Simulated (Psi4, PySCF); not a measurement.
Approach curve of the dimer C3H6O ··· C4H5N (SMILES CC(C)=O and c1cc[nH]c1). Monomers: optimised at B3LYP-D3(BJ) (def2-TZVP), held rigid. Orientation: lowest of the rigid-body minima from ten starts at GFN2-xTB. The monomers approach along the line of their centres of mass (distance R); nothing else relaxes.

- RHF/6-31G* = restricted Hartree-Fock/6-31G*, spherical d, no counterpoise correction run with PySCF 2.14.0
- RHF/STO-3G = restricted Hartree-Fock/STO-3G, no counterpoise correction (PySCF)
- RKS-B3LYP/6-31G* = restricted B3LYP/6-31G*, spherical d, no counterpoise correction in PySCF 2.14.0
- SAPT0/jun-cc-pVDZ, frozen core (Psi4)

Interaction energies in kcal/mol:

```tsv
R / Å	RHF/6-31G*	RHF/STO-3G	RKS-B3LYP/6-31G*
4.02	14.22	5.22	8.81
4.24	1.80	-2.47	-1.65
4.39	-2.19	-3.99	-4.74
4.62	-4.71	-4.02	-6.32
4.79	-5.15	-3.45	-6.29
4.99	-5.00	-2.72	-5.75
5.30	-4.23	-1.86	-4.58
5.61	-3.32	-1.32	-3.40
6.13	-2.02	-0.83	-1.87
6.83	-1.09	-0.51	-0.92
7.81	-0.60	-0.30	-0.50
9.10	-0.33	-0.17	-0.28
```

Q: Predict the corresponding SAPT0/jun-cc-pVDZ column.

A: 4.02: 5.16; 4.24: -3.27; 4.39: -5.62; 4.62: -6.67; 4.79: -6.46; 4.99: -5.79; 5.30: -4.57; 5.61: -3.52; 6.13: -2.29; 6.83: -1.36; 7.81: -0.74; 9.10: -0.39 (kcal/mol).
